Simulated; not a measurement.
Cost and result up the ladder for GeC₅ (6 atoms). Charge 0, multiplicity 1. Geometry: PBE-D4/def2-SVP.

Cartesian coordinates in Å:
```
Ge -1.3824 1.1445 -0.5069
C 0.1674 -0.1998 -1.2252
C -0.6239 -0.2307 0.7379
C 0.8557 -0.3024 1.1243
C 0.3555 -1.0329 -0.1050
C 0.6278 0.6212 -0.0251
```

The program on 4 threads of Arm Neoverse V1 on a shared host. Times are rough, and most runs start from the orbitals of an earlier one. No level here is sound enough to serve as a yardstick. Binding counts from free atoms at the same level (Ge triplet, C triplet; other spins of the atoms weren't run), without zero-point energy or a counterpoise term.

Correlated methods freeze 14 core orbitals; core or outer-core shells of Ge are correlated, in sets that lack core-valence functions. Another isomer (singlet) lies 1.81 eV lower at PBE0-D4/def2-TZVP; other spin states weren't run for this one.

Run but left out: B2PLYP/def2-TZVP (restricted singlet, unstable in another Hartree–Fock run and untested here).

Correlated methods converge slowly with the basis.

```tsv
level	functions	binding energy per atom (eV)	remarks
CCSD(T)/def2-TZVPP	203	4.47	large T1 (0.024), restricted SCF unstable
BLYP-D4/def2-TZVP	203	4.67	restricted SCF unstable in HF
PBE0-D4/def2-TZVP	203	4.80	restricted SCF unstable in HF
PBE-D4/def2-TZVP (with forces)	203	5.08	restricted SCF unstable in HF
r2SCAN-D4/def2-TZVP	203	4.74	restricted SCF unstable in HF
```

Task: Estimate how long each takes.

Result: BLYP-D4/def2-TZVP 2.2 s; PBE-D4/def2-TZVP (with forces) 2.4 s; PBE0-D4/def2-TZVP 3 s; r2SCAN-D4/def2-TZVP 4.5 s; CCSD(T)/def2-TZVPP 1.7 min. On shared hardware such times vary by a factor of up to 3.
